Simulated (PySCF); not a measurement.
## Pu⁷³⁺: ionisation energy

Pu⁷³⁺ [Ar] 3d3 [3d3/2^3, M_J = 3/2] → Pu⁷⁴⁺ [Ar] 3d2 [3d3/2^2, M_J = 2], as a difference of total energies. All numbers are calculated (PySCF 2.14, the two-component X2C-1e Hamiltonian, in an even-tempered Gaussian basis (15 s from 28 bohr⁻², ratio 2.8; 13 p from 36 bohr⁻², ratio 2.8; 8 d from 36 bohr⁻², ratio 2.8; 3 f from 110 bohr⁻², ratio 3)). Correlated levels: [Ne] frozen; the 72 highest virtual spinors dropped. "Screened" scales the spin-orbit matrix elements by Boettger's factors to mimic the two-electron term; Breit and QED terms are absent.

| method | ionisation energy (eV) |
| --- | --- |
| GHF (spin-free) | 9203.9 |
| GMP2 (spin-free) | 9203.7 |
| GHF (screened spin-orbit) | 9322.0 |
| GMP2 (screened spin-orbit) | 9322.9 |

Breit and QED terms and the two-electron picture change are absent.

The spin-free rows relax to the high-spin LS determinant and lack the spin-orbit shift.

The labels give the starting determinants; with spin-orbit coupling the two ends relaxed to ⟨J²⟩ = 3.75, ⟨L²⟩ = 7.53, ⟨S²⟩ = 2.15 and ⟨J²⟩ = 6.00, ⟨L²⟩ = 10.12, ⟨S²⟩ = 1.63.

For comparison: 9310 ± 90 eV (theoretical estimate listed by NIST; NIST Atomic Spectra Database, ionization energies).
